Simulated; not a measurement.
Coulomb parameter of the 5f shell of the californium ion Cf+ in the model configuration [Rn] 5f9.5 7s1.5, as a second difference U = [E(n + 0.25) + E(n - 0.25) - 2 E(n)] / (0.25)^2 with all orbitals relaxed. "Bare": the charge of the atom changes with n. "Screened": the 7s shell takes up the change at fixed total charge, which measures U(5f,5f) + U(7s,7s) - 2 U(5f,7s). Calculated with a radial shooting solver on a logarithmic mesh with Libxc functionals: Dirac Kohn-Sham, PBEsol, spin-unpolarised, spherical densities, finite nucleus; open shells are shared between the two j in proportion to 2j + 1; Fermi nuclear charge, rms radius 5.84 fm (estimated from 0.836 A^(1/3) + 0.57 fm). Estimate both.

Answer. U(bare) = 12.797 eV, U(screened by 7s) = 4.001 eV.

Timing: 5 timed runs behind this took 0.28 to 0.29 s of wall time each (median 0.28 s), on one thread (processor not recorded).
